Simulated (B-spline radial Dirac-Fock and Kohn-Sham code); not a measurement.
# Ac³²⁺: scattering cross sections and density moments

System: actinium as Ac³²⁺, [Kr] 4d10 4f11.

Input file task.json (cfg lists n, l and occupation; rrms is the nuclear radius in fm):

```json
{"items": [{
  "Z": 89,
  "q": 32,
  "cfg": [[1, 0, 2], [2, 0, 2], [2, 1, 6], [3, 0, 2], [3, 1, 6], [3, 2, 10], [4, 0, 2], [4, 1, 6], [4, 2, 10], [4, 3, 11]],
  "A": 227,
  "rrms": 5.6697,
  "do": ["scatter"],
  "s": [0.0, 0.08, 0.1, 0.12, 0.15, 0.19, 0.23, 0.28, 0.34, 0.42, 0.51, 0.63, 0.77, 0.94, 1.15, 1.4, 1.72, 2.1, 2.57, 3.15, 3.85, 4.72, 5.77],
  "pz": [0, 0.1, 0.2, 0.3, 0.4, 0.5, 0.6, 0.8, 1.0, 1.2, 1.4, 1.6, 1.8, 2.0, 2.5, 3.0, 4.0, 5.0, 7.0, 10.0, 15.0, 20.0, 30.0, 40.0, 60.0, 100.0],
  "hv_scatter": [2000, 5000, 8047.8, 10000, 17479.3, 20000, 30000, 1000000]
}]}
```

Run with: `python xray_run.py task.json out`

Method: Dirac-Fock densities. Computed with a radial atomic solver.

- Sum of ⟨r⟩: 13.37 bohr
- Sum of ⟨r²⟩: 4.616 bohr²
- Sum of ⟨1/r⟩: 702.93 per bohr
- Langevin diamagnetic susceptibility: -3.66 × 10⁻⁶ cm³/mol
- Lamb shielding (α²/3)Σ⟨1/r⟩: 12480 ppm

Coherent scattering is the Thomson cross section weighted by f₀², without anomalous dispersion; incoherent scattering is Klein-Nishina weighted by S. The Lamb formula is the non-relativistic shielding expression. Electron correlation is left out. A dash stands where the photon energy is too low for the impulse approximation behind that column.

| hν (keV) | coherent (b) | incoherent (b) | incoherent per electron (b) |
| --- | --- | --- | --- |
| 2 | 2128 | – | – |
| 5 | 1968 | – | – |
| 8.0478 | 1718 | – | – |
| 10 | 1542 | – | – |
| 17.4793 | 967.5 | 8.110 | 0.142 |
| 20 | 833.1 | 9.343 | 0.164 |
| 30 | 508.9 | 13.34 | 0.234 |
| 1000 | 1.252 | 11.83 | 0.208 |

Incoherent scattering overtakes coherent scattering between 30 and 1000 keV.
